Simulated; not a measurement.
Species: the moscovium ion Mc0.375+. Configuration: [Xe] 4f(5/2: 6, 7/2: 7.625) 5d10 5f14 6s2 6p6 6d10 7s2 7p3 (fractional occupations, a model configuration). All-electron calculation, Dirac Kohn-Sham, PBEsol, spin-unpolarised, spherical densities, finite nucleus; open shells fill j = l - 1/2 first; Fermi nuclear charge, rms radius 6.1 fm (estimated from 0.836 A^(1/3) + 0.57 fm). Program: a radial shooting solver on a logarithmic mesh with Libxc functionals.

X-ray form factor f0, the Fourier transform of the density (f0(0) = 114.625):

sin(theta)/lambda (1/angstrom)  f0 (electrons)
0.05                                   113.112
0.1                                    109.182
0.15                                   103.990
0.2                                     98.414
0.25                                    92.934
0.3                                     87.771
0.4                                     78.616
0.5                                     70.899
0.6                                     64.339
0.8                                     53.857
1                                       46.052
1.25                                    38.981
1.5                                     33.818
2                                       26.126

The run behind this took 0.22 s of wall time on one thread (processor not recorded).
